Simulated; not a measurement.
Strength of the Si–Si bond: Si(SiF3)F3 → 2 SiF3

Species: Si(SiF3)F3 (hexafluorodisilane), singlet; SiF3 (trifluorosilyl) `F[Si](F)F`, doublet. 

Shapes, held fixed at every level: PBE0-D4/def2-TZVP. Programs: an electronic-structure code. The zero-point and thermal change to 298 K, harmonic and unscaled (PBE0-D4/def2-TZVP), is -7.4 kJ/mol.

Estimate ΔH(298 K) of this reaction.

The highest level, CCSD(T)/CBS estimate, gives ΔH(298 K) = +364.1 kJ/mol; the levels span +331.5 to +378.7. The column of differences is taken from that level and isn't an error. No measured value is set beside it here. Open shells run unrestricted unless RO is named. The CBS estimate extrapolates MP2 from def2-TZVPP and def2-QZVPP and adds CCSD(T) − MP2 in the triple-zeta set, cores frozen. Core time is wall time times threads, on shared x86 and Arm servers, and rough.

```tsv
level	kind	ΔH(298 K) (kJ/mol)	less CCSD(T)/CBS estimate	core time (sum over the molecules)
SPW92/def2-TZVPP	LDA	+378.7	+14.6	7.6 s
r2SCAN-D4/def2-TZVPP	meta-GGA	+331.5	-32.6	27 s
B3LYP-D4/def2-TZVPP	global hybrid	+347.5	-16.6	27 s
BHLYP-D4/def2-TZVPP	global hybrid	+357.2	-6.9	18 s
B2PLYP/def2-TZVPP	double hybrid	+340.7	-23.4	30 s
MP2/def2-TZVPP	perturbation theory	+345.4	-18.7	–
CCSD(T)/CBS estimate	coupled cluster or CI	+364.1	0.0	2.9 min
```

Timing: 14 of the runs behind this (inputs of 4 to 8 atoms) needed 0.5 to 55 s of wall time each (median 7.5 s), on 2 to 4 threads of AMD EPYC 7R13 or Arm Neoverse V1, plus one NVIDIA H100 GPU for 2 of the runs. The hosts and some GPUs were shared with other jobs. The program was a development build.
